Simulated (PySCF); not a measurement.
Al(H)2(Me)(MeCN) (C3H8AlN), SMILES N#CC.[CH3][AlH2] (of its parts, which are bonded in the computed structure), neutral, multiplicity 1.

Coordinates come from a B3LYP-D3(BJ)/def2-SVP optimisation. The structure was generated by enumeration; whether it is a known compound was not checked.

Two levels are set side by side: TDDFT-PBE/def2-SVPD (PySCF) and TDDFT-LC-ωPBE/def2-SVPD (PySCF). Vertical, same geometry. The lowest singlet is HOMO→LUMO+1 86 %, HOMO−1→LUMO 14 % with PBE and HOMO−1→LUMO+1 82 % with the other functional; states are paired by order. Differences are taken from unrounded values.

```tsv
quantity	TDDFT-LC-ωPBE	TDDFT-PBE	TDDFT-PBE minus TDDFT-LC-ωPBE
lowest singlet excitation (eV)	6.71	3.81	-2.90
lowest triplet excitation (TDA) (eV)	6.02	3.69	-2.33
first bright state (f over 0.05) (eV)	7.08	4.23	-2.85
its oscillator strength	0.28	0.17	-0.10
```

Functionals without exact exchange tend to place singlet excitations lower, as here. Differences between two approximate levels are no errors against the true value.

Rough cost on one machine, each run with all the roots and properties that it gave: TDDFT-LC-ωPBE against TDDFT-PBE about 5 times.
